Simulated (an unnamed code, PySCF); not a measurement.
Al2(mu-Br)2(H)4 (Al2Br2H4), SMILES [Br][AlH2].[AlH2][Br] (of the two monomers; the molecule is their bridged dimer), neutral, multiplicity 1. Atoms are numbered in the order given.

```xyz
8

Al     1.7252     0.0000    -0.0136
Al    -1.7252     0.0000    -0.0136
Br     0.0000    -1.7953     0.0074
H      2.4367     0.0000     1.3880
H      2.4012     0.0000    -1.4326
Br     0.0000     1.7953     0.0074
H     -2.4367     0.0000     1.3880
H     -2.4012     0.0000    -1.4326
```
Charge 0, spin multiplicity 1.

Geometry optimised at B3LYP-D3(BJ)/def2-SVP. The isomer is the one that the SMILES or the coordinates give; other isomers of the formula were not compared.

Two levels are set side by side: PBE-D3(BJ)/def2-SVP (unnamed code) and B3LYP-D3(BJ)/def2-SVP (unnamed code). Each level has its own optimised geometry; the coordinates shown are those of the second. Frequencies come from the Hessian of PySCF at each geometry. Differences are taken from unrounded values.

```json
[
 {"quantity": "mean bond length (Å)", "B3LYP-D3(BJ)": "2.031"},
 {"quantity": "bond Al1–Br3 (Å)", "B3LYP-D3(BJ)": "2.490"},
 {"quantity": "bond Al1–Br6 (Å)", "B3LYP-D3(BJ)": "2.490"},
 {"quantity": "bond Al2–Br3 (Å)", "B3LYP-D3(BJ)": "2.490"},
 {"quantity": "bond Al2–Br6 (Å)", "B3LYP-D3(BJ)": "2.490"},
 {"quantity": "bond Al1–H4 (Å)", "B3LYP-D3(BJ)": "1.572"},
 {"quantity": "bond Al1–H5 (Å)", "B3LYP-D3(BJ)": "1.572"},
 {"quantity": "bond Al2–H7 (Å)", "B3LYP-D3(BJ)": "1.572"},
 {"quantity": "bond Al2–H8 (Å)", "B3LYP-D3(BJ)": "1.572"},
 {"quantity": "highest harmonic wavenumber (cm⁻¹)", "B3LYP-D3(BJ)": "1992"},
 {"quantity": "mean harmonic wavenumber (cm⁻¹)", "B3LYP-D3(BJ)": "762"},
 {"quantity": "zero-point energy (kcal/mol)", "B3LYP-D3(BJ)": "19.62"}
]
```

### Question
What does PBE-D3(BJ) give, and how far is it from B3LYP-D3(BJ)? (The exact figures need the calculation; the answer reports its results.)

### Answer

```csv
quantity,PBE-D3(BJ),PBE-D3(BJ) minus B3LYP-D3(BJ)
mean bond length (Å),2.039,0.008
bond Al1–Br3 (Å),2.490,0.000
bond Al1–Br6 (Å),2.490,0.000
bond Al2–Br3 (Å),2.490,0.000
bond Al2–Br6 (Å),2.490,0.000
bond Al1–H4 (Å),1.588,0.017
bond Al1–H5 (Å),1.588,0.017
bond Al2–H7 (Å),1.588,0.017
bond Al2–H8 (Å),1.588,0.017
highest harmonic wavenumber (cm⁻¹),1931,-61
mean harmonic wavenumber (cm⁻¹),737,-25
zero-point energy (kcal/mol),18.96,-0.65
```

GGA bonds tend to be longer and softer than those of functionals with exact exchange. Differences between two approximate levels are no errors against the true value.
